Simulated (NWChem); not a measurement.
```json
[
 {"": "A", "SMILES": "[CH3][Sc]([OH])[OH]", "formula": "CH5O2Sc", "geometry optimised at": "PBE0/def2-SVP"},
 {"": "B", "SMILES": "[SiH3][Mg][S]C", "formula": "CH6MgSSi", "geometry optimised at": "PBE0/def2-SVP"},
 {"": "C", "SMILES": "O=C=[N][In]([F])[F]", "formula": "CF2InNO", "geometry optimised at": "PBE0/def2-SVP"},
 {"": "D", "SMILES": "[Cd]([O]C)[Cl]", "formula": "CH3CdClO", "geometry optimised at": "PBE-D3(BJ)/def2-SVP"}
]
```

### Question
Rank by dipole moment, lowest first, as NWChem gives it at B3LYP/def2-SVP; def2 core potentials past Kr. Flexible species stand in one conformer each, which need not be the lowest.

### Answer
C (0.24 D), B (1.26 D), D (1.56 D), A (2.80 D)
